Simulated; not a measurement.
All-electron atom: the lead ion Pb+ in [Hg] 6p1. All-electron calculation, Dirac Kohn-Sham, BLYP, spin-unpolarised, spherical densities, finite nucleus; open shells are shared between the two j in proportion to 2j + 1; Fermi nuclear charge, rms radius 5.5012 fm. Program: a radial shooting solver on a logarithmic mesh with Libxc functionals.

Normalised radial functions P(r) = r R(r) (large component), r in bohr:

```
   r/bohr * 5d5/2 (the largest magnitude, 0.967, reaches the edge; | marks zero)
  0.00315                             *
 0.004373                             *
 0.006071                             *
 0.008427                             *
   0.0117                             *
  0.01624                             *
  0.02254                             |*
   0.0313                             | *
  0.04344                             |   *
  0.06031                             |     *
  0.08372                             |        *
   0.1162                             |        *
   0.1613                             |   *
    0.224                       *     |
   0.3109                *            |
   0.4316                    *        |
   0.5991                             |      *
   0.8317                             |                      *
    1.155                             |                          *
    1.603                             |                   *
    2.225                             |          *
    3.089                             |   *
    4.288                             |*
    5.952                             *
    8.262                             *
    11.47                             *
    15.92                             *
```

5d5/2: eigenvalue -27.551 eV, 2 radial nodes at r = 0.185, 0.529 bohr, <r> = 1.32 bohr, 90 % of the charge inside 2.01 bohr.

Run time: the calculation behind this took 0.24 s (wall time) on one thread (processor not recorded).
